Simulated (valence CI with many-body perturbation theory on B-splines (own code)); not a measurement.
# Cf XCIV in brief

Calculated by configuration interaction combined with many-body perturbation theory (CI+MBPT): three valence electrons over a frozen Dirac-Fock core [He], radial functions for each j: 9 s, 9 p, 8 d, 6 f, 3 g, 1 h, with the one-electron correlation potential Σ1, the two-electron term Σ2, the three-electron term Σ3, Breit, model QED; selected CI, second order for the rest, scaled by the run's own slope (own B-spline code, finite nucleus).

The last digits are not significant, and no measured levels were compared; by estimate large intervals hold to a few tenths of a per cent, small ones and those within an open d or f shell to about a per cent.

Levels are named by their leading jj configuration (3d3/2^4 stands for four electrons in 3d with j = 3/2), which in mixed levels can hold well under half, so a name can repeat and another be missing.

Rates and lifetimes use the calculated energies. Strong lines usually hold to 10 to 20 %, long lifetimes can be off by a factor of two.

Question: What is the ground level?

Answer: (2s^2 2p1/2) J=1/2, composition 100 % 2s2 2p 2P°, g = 0.566.

Question: What is the ionisation energy?

Answer: 37107 eV; NIST lists 37100 ± 400 eV (theoretical).

Question: How well does LS coupling describe the low levels?

Answer: Among the lowest 20 levels the leading LS term, summed over configurations, holds 76 % on average. For single configurations the figures are 75 % in LS and 100 % in jj coupling. Terms mix most in the J = 1/2 level at 455 eV, where the leading one holds 46 %.

Question: Name the longest-lived excited levels whose lifetime is computed, and their main decay.

Answer: (2s 2p1/2 2p3/2) J=5/2 at 5966 eV lives 27.4 ps, mostly by E2 to (2s 2p1/2^2) J=1/2; (2s 2p1/2^2) J=1/2 at 455 eV lives 18.0 ps, mostly by E1 to (2s^2 2p1/2) J=1/2.

Question: Among levels below 24353 eV, which E1 lines absorb most strongly from the ground level?

Answer: to (2s^2 3d3/2) J=3/2 at 0.05357 nm, f = 0.466; to (2s 2p1/2 2p3/2) J=3/2 at 0.2038 nm, f = 0.300; to (2s 2p1/2 3p1/2) J=3/2 at 0.05708 nm, f = 0.186.

Question: Where does the other parity begin?

Answer: At (2s 2p1/2^2) J=1/2, 455 eV.

Question: What are the static dipole polarisabilities of the lowest levels?

Answer: (2s^2 2p1/2) J=1/2 3.33e-05 bohr³, of which the core gives 5.11e-08.

Timing: the run behind this took 8.4 s on one thread of Arm Neoverse V2. The host was shared with other jobs, which can slow a run.
